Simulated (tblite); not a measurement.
C₆H₁₃NOSi.
Structure used (GFN2-xTB), in Å, numbered top down from 1:
```
atom  x, y, z in Å
C1     2.580   -0.836    0.585
C2     2.213    0.640    0.506
C3     1.672    1.036   -0.874
N4     0.460    0.354   -1.246
Si5   -1.044    0.715   -0.516
C6    -1.648   -0.088    1.083
C7    -2.745   -0.769    0.782
C8    -3.158   -0.716   -0.656
O9    -2.201   -0.030   -1.408
H10    3.002   -1.072    1.559
H11    3.314   -1.088   -0.177
H12    1.698   -1.456    0.438
H13    3.092    1.250    0.723
H14    1.447    0.868    1.249
H15    1.454    2.106   -0.873
H16    2.436    0.843   -1.634
H17    0.627   -0.595   -1.545
H18   -1.200    2.169   -0.517
H19   -1.250   -0.045    2.083
H20   -3.357   -1.343    1.462
H21   -4.123   -0.198   -0.752
H22   -3.278   -1.724   -1.073
```

Level: GFN2-xTB in tblite, geometry and Hessian alike; calculated harmonic values, unscaled, isolated species. This tight-binding method is rough: wavenumbers can miss measured ones by several per cent, in bad cases by 10 to 20. Modes of hydrogen on silicon can be 10 to 20 % off. One conformer, not necessarily the lowest.

Harmonic wavenumbers (cm⁻¹): 32.4, 43.0, 98.4, 100.8, 159.4, 214.9, 232.8, 259.3, 348.6, 358.8, 438.3, 491.6, 508.0, 602.4, 667.8, 694.0, 723.0, 760.6, 806.9, 807.5, 872.6, 905.0, 909.6, 934.8, 962.1, 986.6, 1049.8, 1066.5, 1098.8, 1117.8, 1141.4, 1176.5, 1177.8, 1218.7, 1257.2, 1275.5, 1301.1, 1331.6, 1340.1, 1365.6, 1410.5, 1465.2, 1478.8, 1483.4, 1502.8, 1508.0, 1647.2, 2256.7, 2862.3, 2901.8, 2935.2, 2968.5, 2978.7, 2992.1, 3028.1, 3033.7, 3040.5, 3063.8, 3100.8, 3444.3.

A = 2814, B = 791.6, C = 700.7 MHz; mass 143.077 u (most abundant isotopes); point group C1, symmetry number 1.

**Question.** What is the zero-point energy?

**Answer.** Half the sum of the wavenumbers: 39970 cm⁻¹ = 114.28 kcal/mol.

**Question.** Give the ideal-gas entropy at 273.15 K and 1 bar in the rigid-rotor, harmonic-oscillator model (classical rotation).

**Answer.** Translation 40.38, rotation 29.45, vibration 30.89: S = 100.7 cal/(mol K).

**Question.** And Cp and H(273.15 K) − H(0)?

**Answer.** Cp = 38.84 cal/(mol K), of which vibrations give 30.89 (their classical limit is 60 R = 119.2); H(273.15 K) − H(0) = 6.44 kcal/mol without the zero-point energy, 4.27 from vibrations.

**Question.** How do the functions run with temperature in this model?

**Answer.** 
| T (K) | S (cal/(mol K)) | Cp (cal/(mol K)) | H − H(0) (kcal/mol) | G − H(0) (kcal/mol) | ln q(vib) |
| --- | --- | --- | --- | --- | --- |
| 100 | 73.1 | 20.0 | 1.41 | -5.89 | 2.54 |
| 200 | 90.0 | 30.3 | 3.92 | -14.09 | 5.55 |
| 300 | 104.5 | 42.1 | 7.53 | -23.82 | 8.45 |
| 500 | 131.4 | 64.0 | 18.25 | -47.45 | 14.20 |
| 800 | 166.6 | 85.3 | 40.95 | -92.31 | 22.63 |
| 1000 | 186.7 | 94.6 | 58.99 | -127.68 | 27.92 |

q(vib) and H(0) count from the zero-point level.

**Question.** Which modes carry the vibrational entropy at 273.15 K?

**Answer.** 32.4 cm⁻¹: 5.50; 43.0 cm⁻¹: 4.94; 98.4 cm⁻¹: 3.32; 100.8 cm⁻¹: 3.27; 159.4 cm⁻¹: 2.39; 214.9 cm⁻¹: 1.84 cal/(mol K); the other 54 give 9.63 together.

**Question.** What must be added to the electronic energy to get the Gibbs energy at 273.15 K and 1 bar?

**Answer.** ZPE + [H(273.15 K) − H(0)] − T·S = 114.28 + 6.44 − 27.51 = 93.21 kcal/mol.

**Question.** Blend soft modes into free rotors: weight 1/[1 + (100 cm⁻¹/ν̃)⁴] for the oscillator and the rest for a rotor with moment μB/(μ + B), μ = h/(8π²ν), B = 10⁻⁴⁴ kg m². What vibrational entropy results?

**Answer.** 27.50 cal/(mol K) in place of 30.89, which changes −T·S at 273.15 K by +0.93 kcal/mol.

Hindered rotation and anharmonicity are outside this model. Other conformers, if any are populated, would add a mixing term that is left out. The structure is chiral; the term R ln 2 for an equal mix with its mirror image is left out.

Time and hardware: the GFN2-xTB harmonic vibrations run behind this (22 atoms in its input) needed 1.7 s of wall time on one thread of Arm Neoverse N1. The host was shared with other jobs, which can slow a run.
